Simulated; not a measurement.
Reactions of CH$_{5}$FOSi (`FCO[SiH3]`).

Program: an electronic-structure code. Geometries: PBE0-D4/def2-TZVP. ΔE: electronic, gas phase. CCSD(T)/CBS adds triple-zeta CCSD(T) − MP2 to the extrapolated MP2 energy (def2 sets, frozen cores). This one scheme is used for every species. DFT in def2-TZVPP. Elements past krypton have def2 core potentials. For Te outer-core shells are correlated without core-valence functions, which leaves a few kJ/mol of doubt a bond. Each species was taken in one conformer, which may not be the lowest. Close contacts that the SMILES don't draw, and that count in the energies: H···B 1.28 Å in `B[SiH2]CB[SiH3]`.

```json
{"reaction": "`FCO[SiH3]` → `CO[SiH2]F`", "B2PLYP (kJ/mol)": "-203", "ωB97M-V (kJ/mol)": "-198", "r2SCAN-D4 (kJ/mol)": "-198", "CCSD/CBS(def2) (kJ/mol)": "-208", "CCSD(T)/CBS(def2) (kJ/mol)": "-206"}
{"reaction": "`FCO[SiH3]` → `OC(F)[SiH3]`", "B2PLYP (kJ/mol)": "115", "ωB97M-V (kJ/mol)": "109", "r2SCAN-D4 (kJ/mol)": "109", "CCSD/CBS(def2) (kJ/mol)": "115", "CCSD(T)/CBS(def2) (kJ/mol)": "112"}
{"reaction": "`FCO[SiH3]` + H₂Te → `[SiH3]OC[TeH]` + H–F", "B2PLYP (kJ/mol)": "-4", "ωB97M-V (kJ/mol)": "-2", "r2SCAN-D4 (kJ/mol)": "-5", "CCSD/CBS(def2) (kJ/mol)": "-16", "CCSD(T)/CBS(def2) (kJ/mol)": "-22"}
{"reaction": "`FCO[SiH3]` + `B[SiH2]CB[SiH3]` → `B[SiH2]C[SiH3]` + `FCOB[SiH3]`", "B2PLYP (kJ/mol)": "7", "ωB97M-V (kJ/mol)": "27", "r2SCAN-D4 (kJ/mol)": "44", "CCSD/CBS(def2) (kJ/mol)": "6", "CCSD(T)/CBS(def2) (kJ/mol)": "20"}
{"reaction": "`FCO[SiH3]` → `C[SiH](O)F`", "B2PLYP (kJ/mol)": "-306", "ωB97M-V (kJ/mol)": "-307", "r2SCAN-D4 (kJ/mol)": "-309", "CCSD/CBS(def2) (kJ/mol)": "-316", "CCSD(T)/CBS(def2) (kJ/mol)": "-316"}
{"reaction": "`FCO[SiH3]` + `C=N` → `C=NCO[SiH3]` + H–F", "B2PLYP (kJ/mol)": "-15", "ωB97M-V (kJ/mol)": "-15", "r2SCAN-D4 (kJ/mol)": "-17", "CCSD/CBS(def2) (kJ/mol)": "-23", "CCSD(T)/CBS(def2) (kJ/mol)": "-25"}
{"reaction": "`FCO[SiH3]` + `FB1CS1` → `FB1SC1[SiH3]` + `OCF`", "B2PLYP (kJ/mol)": "79", "ωB97M-V (kJ/mol)": "75", "r2SCAN-D4 (kJ/mol)": "73", "CCSD/CBS(def2) (kJ/mol)": "76", "CCSD(T)/CBS(def2) (kJ/mol)": "73"}
{"reaction": "`FCO[SiH3]` + `CB(O)S` → `CB(S)O[SiH3]` + `OCF`", "B2PLYP (kJ/mol)": "-3", "ωB97M-V (kJ/mol)": "-2", "r2SCAN-D4 (kJ/mol)": "-2", "CCSD/CBS(def2) (kJ/mol)": "-4", "CCSD(T)/CBS(def2) (kJ/mol)": "-4"}
{"reaction": "`FCO[SiH3]` + `O[SiH2][SiH3]` → `FCO[SiH2][SiH3]` + `O[SiH3]`", "B2PLYP (kJ/mol)": "1", "ωB97M-V (kJ/mol)": "-1", "r2SCAN-D4 (kJ/mol)": "-1", "CCSD/CBS(def2) (kJ/mol)": "-1", "CCSD(T)/CBS(def2) (kJ/mol)": "-1"}
{"reaction": "`FCO[SiH3]` + H₂O → `O[SiH3]` + `OCF`", "B2PLYP (kJ/mol)": "-6", "ωB97M-V (kJ/mol)": "-4", "r2SCAN-D4 (kJ/mol)": "-5", "CCSD/CBS(def2) (kJ/mol)": "-1", "CCSD(T)/CBS(def2) (kJ/mol)": "-1"}
```

Largest T1 diagnostic: 0.014, for `B[SiH2]CB[SiH3]`.

Wall times of runs on species here (2 to 15 atoms): PBE0-D4/def2-TZVPP single point (21 runs), 0.15 to 3.9 s each on 2 to 4 threads; r2SCAN-D4/def2-TZVPP single point (21 runs), 0.45 to 6 s each on 2 to 4 threads; B97M-V/def2-TZVPP single point (15 runs), 0.45 to 11 s each on 2 to 4 threads; PBE0-D4/def2-TZVP relaxation (21 runs), 0.76 s to 3.1 min each on 2 to 4 threads; PBE0-D4/def2-TZVP vibrational analysis (15 runs), 0.8 s to 3.1 min each on 2 to 4 threads; CCSD(T)/def2-TZVPP single point (21 runs), 0.25 s to 3.6 min each on 2 to 4 threads, plus one NVIDIA H100 GPU for one of the runs. They ran on various AMD EPYC, Arm Neoverse and Intel Xeon processors (where recorded). Some hosts and some GPUs were shared with other jobs. The program was a development build.
